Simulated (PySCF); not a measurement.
Geometry (Å), X unknown:
```csv
atom,x,y,z
X1,0.00,0.00,1.78
C2,-0.03,0.00,3.67
O3,-0.05,0.00,4.81
N4,0.03,0.00,-0.20
Si5,0.05,1.51,-1.06
Si6,0.00,-1.53,-1.05
H7,1.22,1.60,-1.99
H8,0.12,2.65,-0.09
H9,-1.18,1.70,-1.90
H10,-1.21,-1.65,-1.93
H11,-0.02,-2.66,-0.07
H12,1.20,-1.70,-1.93
```

Total charge 0, multiplicity 1, PBE0-D3(BJ)/def2-SVP geometry.

GIAO shieldings of the other atoms, PBE0, x2c-TZVPall-2c with free s on X and pcSseg-1 elsewhere, two-component X2C with screened spin–orbit coupling, gas phase (PySCF).

```json
{"atoms": "O3", "spin-free (ppm)": "-28.7", "with spin–orbit (ppm)": "-31.8"}
{"atoms": "N4", "spin-free (ppm)": "237.5", "with spin–orbit (ppm)": "222.0"}
{"atoms": "C2", "spin-free (ppm)": "9.9", "with spin–orbit (ppm)": "-0.3"}
{"atoms": "H7/H8/H9/H10/H11/H12", "spin-free (ppm)": "26.38", "with spin–orbit (ppm)": "26.31"}
```

The difference holds spin–orbit coupling.

Problem. What is X, and roughly what is its own shielding with spin–orbit coupling?

Solution. X is gold (Au); σ = 11065 ppm at X1. The compound is SMILES [O+]#[C-]->[Au][N]([SiH3])[SiH3], CH6AuNOSi2.

Run times: of two timed runs behind this (inputs of 12 atoms), the shorter needed 1.7 min of wall time and the longer 7.2 min, on one thread of Arm Neoverse V2. The hosts were shared with other jobs, which can slow a run.
